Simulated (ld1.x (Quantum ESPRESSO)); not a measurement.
**Which change was made? (Np, TM)**

neptunium, norm-conserving Troullier–Martins (Kleinman–Bylander form), made with ld1.x (Quantum ESPRESSO) 7.5 (PBEsol, scalar-relativistic). Core [Xe] 4f14 5d10, reference 5f4 6s2 6p6 6d1 7s2 7p0. Waves: 6p (bound): rc 1.70 bohr; 6d (bound): rc 2.80 bohr; 5f (bound): rc 1.60 bohr; 6s (bound): rc 2.20 bohr. Local part: the s channel. Core correction: none.

Occupied shells without a wave of their own: 7s. They enter only through the test configuration that unscreens the potential.

Cutoffs, loose and tight: the cutoffs (Ry, on a coarse ladder) from which the occupation-weighted sum of valence levels, in a spherical-Bessel basis at the reference potential, stays within 10 and 1 mRy of its value at 400 Ry. They do not see the model core or the augmentation charge, which bear on the density cutoff. Test errors are all-electron minus pseudo excitation energies from the reference, over the configurations 5f4 6s2 6p6 6d1 7s1 7p0; 5f4 6s2 6p6 6d1 7s0 7p0; 5f4 6s2 6p6 6d0 7s0 7p0; 5f3 6s2 6p6 6d1 7s2 7p0; 5f5 6s2 6p6 6d0 7s1 7p0; 5f4 6s2 6p6 6d2 7s0 7p0; 5f4 6s2 6p6 6d0 7s2 7p0; variants that change the core or the reference have their own tests. The largest error is taken over the tests solved by every variant that gives reliable tests at all, those not shown here included: 5f4 6s2 6p6 6d0 7s0 7p0; 5f4 6s2 6p6 6d0 7s2 7p0; 5f4 6s2 6p6 6d1 7s0 7p0; 5f4 6s2 6p6 6d1 7s1 7p0; 5f4 6s2 6p6 6d2 7s0 7p0; 5f5 6s2 6p6 6d0 7s1 7p0.

The base gives: outcome: generated, misses its reference levels by 9.77 eV; bound ghosts: not determined; largest test error (meV): +17156.

(1) After one change the result is: outcome: failed: the pseudo-atom did not reach self-consistency. Which change was it?
A. wave 6s (bound): rc 2.20 bohr becomes 6s (bound): rc 2.40 bohr
B. wave 6s (bound): rc 2.20 bohr becomes 6s (bound): rc 1.50 bohr
C. wave 6s (bound): rc 2.20 bohr becomes 6s (bound): rc 2.80 bohr
D. wave 6s (bound): rc 2.20 bohr becomes 6s (bound): rc 3.14 bohr
E. wave 6s (bound): rc 2.20 bohr becomes 6s (bound): rc 1.88 bohr

## Answers

(1) C. The others give: wave 6s (bound): rc 2.20 bohr becomes 6s (bound): rc 2.40 bohr → outcome: failed: run_pseudo: Errors in PS-KS equation | wave 6s (bound): rc 2.20 bohr becomes 6s (bound): rc 3.14 bohr → outcome: generated, misses its reference levels by 5.04 eV; bound ghosts: not determined; largest test error (meV): -11407 | wave 6s (bound): rc 2.20 bohr becomes 6s (bound): rc 1.50 bohr → outcome: generated; cutoff, loose: 100 Ry; cutoff, tight: 120 Ry; bound ghosts: none; largest test error (meV): -320 | wave 6s (bound): rc 2.20 bohr becomes 6s (bound): rc 1.88 bohr → outcome: generated, misses its reference levels by 0.36 eV; cutoff, loose: 100 Ry; cutoff, tight: 120 Ry; bound ghosts: none; largest test error (meV): -1583.

Run times: 6 timed runs behind this (2 unconverged or failed) lasted 1.2 to 12 s of wall time each (median 6.5 s), on one thread (processor not recorded).
